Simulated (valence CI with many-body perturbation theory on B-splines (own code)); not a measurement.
## Th⁷⁷⁺: electric-dipole lines

Calculated by configuration interaction combined with many-body perturbation theory (CI+MBPT): three valence electrons over a frozen Dirac-Fock core [Ne], radial functions for each j: 11 s, 11 p, 9 d, 7 f, 5 g, 2 h, 1 i, with the one-electron correlation potential Σ1, the two-electron term Σ2, the three-electron term Σ3, Breit, model QED; selected CI, second order for the rest (own B-spline code, finite nucleus).

The last digits are not significant, and no measured levels were compared; by estimate large intervals hold to a few tenths of a per cent, small ones and those within an open d or f shell to about a per cent.

Lines 101 to 150 of 258 in falling wavelength, among levels below 2983.3 eV, chosen from the strongest by gf and those to the six lowest levels. Wavelengths and rates use the calculated energies. Electric multipoles are in the length gauge, E1 and E2 with the static RPA response of the core. Weak lines are less certain than strong ones. Lines between different terms over intervals too small for the method are left out, as are lines whose strength nearly cancels. The highest levels of a list are the least certain.

Levels are named by their leading jj configuration (3d3/2^4 stands for four electrons in 3d with j = 3/2), which in mixed levels can hold well under half, so a name can repeat and another be missing. Letters in brackets count levels of one name in rising energy.

```tsv
λ vac (Å)	Upper	Lower	A (s⁻¹)	S (a.u.)
10.71	(3p1/2 3p3/2 3d5/2) J=7/2 [a]	(3s 3p1/2 3d5/2) J=7/2	8.09e+11	3.93e-03
10.69	(3s 3p3/2 3d5/2) J=3/2 [a]	(3s^2 3d5/2) J=5/2	1.42e+12	3.43e-03
10.69	(3p1/2 3p3/2^2) J=5/2	(3s 3p1/2 3p3/2) J=3/2 [b]	3.52e+12	1.28e-02
10.66	(3p1/2 3p3/2 3d5/2) J=5/2 [a]	(3s 3p1/2 3d5/2) J=5/2 [b]	3.85e+12	1.38e-02
10.65	(3p1/2 3p3/2 3d3/2) J=3/2 [b]	(3s 3p1/2 3d3/2) J=3/2 [b]	8.80e+11	2.10e-03
10.64	(3p1/2 3p3/2 3d5/2) J=9/2	(3s 3p1/2 3d5/2) J=7/2	4.33e+12	2.58e-02
10.64	(3p1/2 3p3/2 3d3/2) J=5/2 [a]	(3s 3p1/2 3d3/2) J=5/2	2.03e+12	7.22e-03
10.63	(3p1/2 3p3/2 3d3/2) J=5/2 [b]	(3s 3p1/2 3d3/2) J=3/2 [b]	7.09e+12	2.52e-02
10.60	(3s 3p1/2 3d3/2) J=3/2 [a]	(3s 3p1/2^2) J=1/2	2.36e+11	5.56e-04
10.59	(3p1/2 3p3/2^2) J=3/2	(3s 3p1/2 3p3/2) J=3/2 [b]	1.63e+12	3.81e-03
10.55	(3s 3p3/2 3d3/2) J=3/2 [b]	(3s^2 3d3/2) J=3/2	5.83e+12	1.35e-02
10.55	(3p1/2 3p3/2 3d5/2) J=7/2 [b]	(3s 3p1/2 3d5/2) J=5/2 [b]	6.42e+11	2.97e-03
10.55	(3p1/2 3p3/2 3d5/2) J=5/2 [a]	(3s 3p1/2 3d5/2) J=7/2	1.23e+12	4.25e-03
10.54	(3p1/2 3p3/2 3d5/2) J=5/2 [b]	(3s 3p1/2 3d5/2) J=3/2	2.34e+12	8.10e-03
10.54	(3p1/2 3p3/2 3d3/2) J=3/2 [a]	(3s 3p1/2 3d3/2) J=5/2	2.83e+12	6.54e-03
10.53	(3p1/2 3p3/2 3d5/2) J=7/2 [a]	(3s 3p1/2 3d5/2) J=5/2 [a]	8.06e+12	3.72e-02
10.52	(3p1/2 3d3/2^2) J=5/2	(3p1/2^2 3d3/2) J=3/2	2.84e+12	9.79e-03
10.51	(3s 3p3/2 3d5/2) J=7/2 [b]	(3s^2 3d5/2) J=5/2	1.47e+13	6.73e-02
10.50	(3p1/2 3p3/2 3d5/2) J=5/2 [b]	(3s 3p1/2 3d5/2) J=5/2 [b]	7.33e+11	2.51e-03
10.49	(3p1/2 3p3/2^2) J=5/2	(3s 3p1/2 3p3/2) J=5/2	1.10e+12	3.76e-03
10.47	(3s 3p1/2 3p3/2) J=3/2 [b]	(3s^2 3p1/2) J=1/2	3.17e+12	7.19e-03
10.46	(3p1/2 3p3/2 3d3/2) J=1/2 [b]	(3s 3p1/2 3d3/2) J=1/2	3.34e+12	3.77e-03
10.44	(3p1/2 3p3/2 3d3/2) J=7/2	(3s 3p1/2 3d3/2) J=5/2	1.08e+13	4.86e-02
10.44	(3p1/2 3p3/2 3d3/2) J=1/2 [a]	(3p1/2^2 3p3/2) J=3/2	2.84e+12	3.19e-03
10.43	(3p1/2 3p3/2 3d5/2) J=7/2 [b]	(3s 3p1/2 3d5/2) J=7/2	5.67e+11	2.54e-03
10.43	(3p1/2 3p3/2 3d5/2) J=1/2	(3s 3p1/2 3d5/2) J=3/2	2.79e+12	3.13e-03
10.43	(3s 3p3/2 3d3/2) J=5/2 [b]	(3s^2 3d3/2) J=3/2	2.70e+13	9.06e-02
10.42	(3s 3p3/2 3d3/2) J=1/2 [a]	(3s 3p1/2 3p3/2) J=3/2 [b]	3.96e+12	4.42e-03
10.42	(3p1/2^2 3p3/2) J=3/2	(3s 3p1/2^2) J=1/2	2.06e+12	4.59e-03
10.40	(3p1/2 3p3/2 3d5/2) J=3/2 [a]	(3s 3p1/2 3d5/2) J=5/2 [a]	2.40e+12	5.34e-03
10.40	(3s 3p3/2 3d3/2) J=3/2 [a]	(3s 3p1/2 3p3/2) J=3/2 [b]	5.87e+11	1.30e-03
10.39	(3p1/2 3p3/2 3d3/2) J=5/2 [a]	(3s 3p1/2 3d3/2) J=3/2 [a]	3.94e+12	1.31e-02
10.39	(3p1/2 3p3/2^2) J=3/2	(3s 3p1/2 3p3/2) J=5/2	2.32e+12	5.13e-03
10.39	(3p1/2 3p3/2 3d5/2) J=5/2 [b]	(3s 3p1/2 3d5/2) J=7/2	1.40e+12	4.64e-03
10.36	(3s 3p3/2 3d3/2) J=1/2 [b]	(3s 3p1/2 3p3/2) J=3/2 [b]	8.96e+12	9.83e-03
10.35	(3s 3d3/2 3d5/2) J=5/2 [a]	(3s 3p1/2 3d5/2) J=3/2	7.04e+11	2.31e-03
10.35	(3s 3p3/2 3d3/2) J=1/2 [c]	(3s^2 3d3/2) J=3/2	2.05e+13	2.24e-02
10.34	(3p1/2 3p3/2 3d5/2) J=3/2 [b]	(3s 3p1/2 3d5/2) J=5/2 [b]	6.25e+12	1.36e-02
10.34	(3s 3p3/2^2) J=1/2	(3s^2 3p3/2) J=3/2	1.24e+13	1.35e-02
10.33	(3s 3p1/2 3p3/2) J=1/2	(3s^2 3p1/2) J=1/2	1.70e+13	1.85e-02
10.31	(3s 3p3/2 3d3/2) J=5/2 [a]	(3s 3p1/2 3p3/2) J=3/2 [b]	3.19e+12	1.03e-02
10.30	(3p1/2 3p3/2 3d3/2) J=3/2 [a]	(3s 3p1/2 3d3/2) J=3/2 [a]	6.83e+12	1.47e-02
10.29	(3s 3p3/2 3d5/2) J=3/2 [b]	(3s^2 3d5/2) J=5/2	1.57e+13	3.37e-02
10.28	(3p1/2 3p3/2^2) J=5/2	(3s 3p1/2 3p3/2) J=3/2 [a]	1.16e+12	3.72e-03
10.27	(3s 3p3/2 3d5/2) J=5/2 [b]	(3s^2 3d5/2) J=5/2	1.44e+13	4.61e-02
10.27	(3s 3d3/2 3d5/2) J=7/2 [a]	(3s 3p1/2 3d5/2) J=5/2 [b]	8.88e+11	3.80e-03
10.26	(3p1/2 3p3/2 3d3/2) J=1/2 [a]	(3s 3p1/2 3d3/2) J=3/2 [a]	9.81e+12	1.05e-02
10.26	(3s 3d3/2^2) J=3/2	(3s 3p1/2 3d3/2) J=1/2	1.32e+13	2.82e-02
10.26	(3p1/2 3p3/2 3d5/2) J=7/2 [b]	(3s 3p1/2 3d5/2) J=5/2 [a]	2.62e+12	1.12e-02
10.26	(3s 3p3/2^2) J=3/2	(3s^2 3p3/2) J=3/2	2.51e+13	5.36e-02
```

The run behind this took 83 s on one thread of Arm Neoverse V2. The host was shared, so the time is rough.
